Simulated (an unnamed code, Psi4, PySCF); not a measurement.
C4H5O3 (SMILES [CH2]C1COC(=O)O1), doublet, geometry from GFN2-xTB. Base run: PySCF with CCSD(T)/STO-3G.

PySCF was given this input:
```python
from pyscf import gto, scf, cc

mol = gto.Mole()
mol.atom = '''
    C    -2.15067560    0.74350382    0.15158791
    C    -1.05986199    0.08425735   -0.57504673
    C    -0.61103755   -1.28156411    0.06243273
    O     0.71985863   -1.05379853    0.45559543
    C     1.12041832    0.18444962    0.10502653
    O     2.20097324    0.62109308    0.31602604
    O     0.13788609    0.85047907   -0.51530029
    H    -1.92380132    1.40052163    0.96689958
    H    -3.16763097    0.57378294   -0.13574301
    H    -1.31982611   -0.06193467   -1.63134197
    H    -1.20932328   -1.53438179    0.94204435
    H    -0.64222117   -2.10405719   -0.65643091
'''
mol.basis = 'sto-3g'
mol.spin = 1
mol.verbose = 4
mol.build()

mf = scf.UHF(mol)
mf.kernel()

mycc = cc.CCSD(mf)
mycc.kernel()
et = mycc.ccsd_t()
print('E(CCSD(T)) = %.10f' % (mycc.e_tot + et))
```

The same geometry, method and basis name were run in the unnamed code and Psi4 and PySCF, at each program's defaults and at the settings that a row names. The base is PySCF at its defaults. Differences at the defaults can come from grids, fitting, cores and function types together.

```json
[
 {"code and settings": "PySCF, defaults (exact integrals, spherical functions, all electrons correlated)", "ΔE vs base (mEh)": "0.000", "basis functions": "40", "E (Eh)": "-374.42358", "SCF cycles": "18"},
 {"code and settings": "Psi4, defaults (exact integrals, spherical functions, all electrons correlated)", "ΔE vs base (mEh)": "0.000", "basis functions": "40", "E (Eh)": "-374.42358", "SCF cycles": "19"},
 {"code and settings": "unnamed code, defaults (factorised integrals, spherical functions, frozen core)", "ΔE vs base (mEh)": "1.864", "basis functions": "40", "E (Eh)": "-374.42171", "SCF cycles": "-"},
 {"code and settings": "PySCF, frozen core", "ΔE vs base (mEh)": "1.831", "basis functions": "40", "E (Eh)": "-374.42174", "SCF cycles": "18"},
 {"code and settings": "Psi4, exact integrals, spherical functions, frozen core", "ΔE vs base (mEh)": "1.831", "basis functions": "40", "E (Eh)": "-374.42174", "SCF cycles": "19"},
 {"code and settings": "unnamed code, high accuracy, frozen core", "ΔE vs base (mEh)": "1.831", "basis functions": "40", "E (Eh)": "-374.42174", "SCF cycles": "-"}
]
```

Open shells are given as the SCF converged; they aren't shown to be the lowest states, and a large step between rows can be another state.
